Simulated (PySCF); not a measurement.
From one molecule to another.

First species: In(NHMe2)H3, C₂H₁₀InN.
SMILES: `[H][In]([H])([H])<-[NH](C)C`

Second species: C₄H₁₀N₂P₂S.
InChI=1S/C4H10N2P2S/c1-5-3-4-6(2)8(5,7)9/h3-4H,7H2,1-2H3

Levels: CAM-B3LYP/def2-SVPD for HOMO energy, LUMO energy, HOMO–LUMO gap and static isotropic polarisability; TDDFT CAM-B3LYP/def2-SVPD for lowest singlet excitation; TDA CAM-B3LYP/def2-SVPD for lowest triplet excitation (Tamm–Dancoff); ΔSCF CAM-B3LYP/def2-SVPD for vertical ionisation energy. Geometries: PBE0-D3(BJ)/def2-SVP. All species are isolated and taken at one optimised geometry (atoms past krypton carry core potentials, spin–orbit coupling is left out); the electronic structure was computed with PySCF and density fitting.

```tsv
property	column X	column Y
HOMO energy	-6.64 eV	-8.64 eV
LUMO energy	0.60 eV	0.54 eV
HOMO–LUMO gap	7.24 eV	9.18 eV
lowest singlet excitation	4.35 eV	6.15 eV
lowest triplet excitation (Tamm–Dancoff)	3.30 eV	5.71 eV
static isotropic polarisability	136.5 au	79.0 au
vertical ionisation energy	7.12 eV	9.58 eV
```

Problem. Which column belongs to which species?

Solution. Column X is the second species and column Y the first. The first has 14 atoms and 78 electrons, the second 19 and 94.

Problem. How does each property change from the first species to the second?

Solution. HOMO energy +2.00 eV; LUMO energy +0.06 eV; HOMO–LUMO gap -1.94 eV; lowest singlet excitation -1.80 eV; lowest triplet excitation (Tamm–Dancoff) -2.41 eV; static isotropic polarisability +57.5 au; vertical ionisation energy -2.46 eV.

On the first: The principal polarisabilities are 73.8, 80.7 and 82.6 au; their mean is the isotropic value. No computed singlet falls in the visible range (750 to 380 nm, 1.65 to 3.26 eV); S1 lies 2.89 eV above its blue end. Atoms past krypton carry effective core potentials; spin–orbit coupling is left out.

On the second: The principal polarisabilities are 133.1, 137.6 and 138.8 au; their mean is the isotropic value. The 10 singlets span 4.35 to 6.01 eV, and their oscillator strengths add up to 0.40.

Of two timed runs behind this (TDDFT CAM-B3LYP/def2-SVPD; inputs of 14 to 19 atoms), the shorter took 2.9 min of wall time and the longer 6.6 min, on one thread of Arm Neoverse V1 or Intel Xeon Platinum 8488C. The hosts were shared with other jobs.
